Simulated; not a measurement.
Reactions of BrClF$_{2}$Hf (`[F][Hf]([F])([Cl])[Br]`).

Computed with an electronic-structure code on PBE0-D4/def2-TZVP structures; ΔE is electronic, products minus reactants. CCSD(T)/CBS adds triple-zeta CCSD(T) − MP2 to the extrapolated MP2 energy (def2 sets, frozen cores). This one scheme is used for every species. DFT in def2-TZVPP. B3LYP here is the variant with VWN-RPA as its local correlation; programs differ in this. def2 core potentials past Kr. For Br, Ga, Hf, I, In, V outer-core shells are correlated without core-valence functions, which leaves a few kJ/mol of doubt a bond. Scalar relativity is left out up to krypton. Each species was taken in one conformer, which may not be the lowest.

```
                                                                                                   reaction  CCSD/CBS(def2) (kJ/mol)  MP2/CBS(def2) (kJ/mol)  B3LYP-D4 (kJ/mol)
                        `[F][Hf]([F])([Cl])[Br]` + `C[SiH2]NCO` → `[CH3][Hf]([F])([F])[Cl]` + `OCN[SiH2]Br`                       91                      92                 92
`[F][Hf]([F])([Cl])[Br]` + `[NH]=[V]([NH2])([F])[F]` → `[NH2][Hf]([F])([Cl])[Br]` + `[NH]=[V]([F])([F])[F]`                       55                      55                 53
                                           `[F][Hf]([F])([Cl])[Br]` + CH₄ → `[CH3][Hf]([F])([F])[Cl]` + HBr                      199                     207                200
                          `[F][Hf]([F])([Cl])[Br]` + `F[SiH]1CO1` → `[F][Hf]([F])([F])[Cl]` + `Br[SiH]1CO1`                       30                      29                 23
                     `[F][Hf]([F])([Cl])[Br]` + `B[Si](O)(F)F` → `[OH][Hf]([F])([Cl])[Br]` + `B[Si](F)(F)F`                       -4                      -5                  3
            `[F][Hf]([F])([Cl])[Br]` + `[OH][In]([OH])[F]` → `[F][Hf]([F])([F])[Br]` + `[OH][In]([OH])[Cl]`                      -80                     -76                -81
                           `[F][Hf]([F])([Cl])[Br]` + `Oc1ccccc1` → `[OH][Hf]([F])([Cl])[Br]` + `Fc1ccccc1`                       44                      47                 47
                        `[F][Hf]([F])([Cl])[Br]` + `[F][GaH][I]` → `[F][Hf]([F])([Cl])[I]` + `[F][GaH][Br]`                       16                      13                 16
```

**Question.** Give the CCSD(T)/CBS values in the same order. (An estimate is asked.)

**Answer.** The calculation gave: 92, 57, 200, 29, -3, -77, 46, 15 kJ/mol.

Largest T1 diagnostic: 0.030, for `[NH]=[V]([NH2])([F])[F]`, so its coupled-cluster energy is less sure.

Wall times of runs on species here (2 to 14 atoms): PBE0-D4/def2-TZVPP single point (23 runs), 0.25 to 7 s each on 2 to 4 threads, plus one NVIDIA H100 GPU for one of the runs; B3LYP-D4/def2-TZVPP single point (23 runs), 0.4 to 9.5 s each on 2 to 4 threads, plus one NVIDIA H100 GPU for one of the runs; CCSD(T)/def2-TZVPP single point (23 runs), 0.55 s to 5.8 min each on 2 to 4 threads, plus one NVIDIA H100 GPU for 4 of the runs; PBE0-D4/def2-TZVP vibrational analysis (20 runs), 1.7 s to 4.7 min each on 2 to 4 threads, plus one NVIDIA H100 GPU for 2 of the runs. They ran on various AMD EPYC, Arm Neoverse and Intel Xeon processors (where recorded). Some hosts and some GPUs were shared, so the times are rough. The program was a development build.
